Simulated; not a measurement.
Correlation energies from several functionals, in hartree. Species: Hg2+ [Xe] 4f14 5d10; Ne3+ [He] 2s2 2p3; Bk24+ [Xe] 4f14 5d5. Calculated with a radial shooting solver on a logarithmic mesh with Libxc functionals: non-relativistic Kohn-Sham, PBE, spin-polarised, spherical densities, point nucleus. Every spin shell is full or empty, so the densities are truly spherical. Functionals are evaluated on that one density, not self-consistently.

| functional | Hg2+ | Ne3+ | Bk24+ |
|---|---|---|---|
| PW92 | -8.2430 | -0.51019 | -8.5852 |
| Chachiyo | -8.1536 | -0.49350 | -8.5074 |
| PBE | -4.8577 | -0.19919 | -4.8620 |
| PBEsol | -5.4313 | -0.24118 | -5.4512 |
| LYP | -4.2864 | -0.22702 | -4.1973 |
| P86 | -5.4485 | -0.22237 | -5.5438 |
| PW91 | -5.2103 | -0.22531 | -5.2734 |
| AM05 | -7.7715 | -0.45631 | -8.1191 |
| SCAN | -4.8763 | -0.20124 | -4.8705 |
| r2SCAN | -4.8896 | -0.20269 | -4.8834 |

Cost: 3 timed runs behind this needed 0.1 to 0.29 s of wall time each, on one thread (processor not recorded).
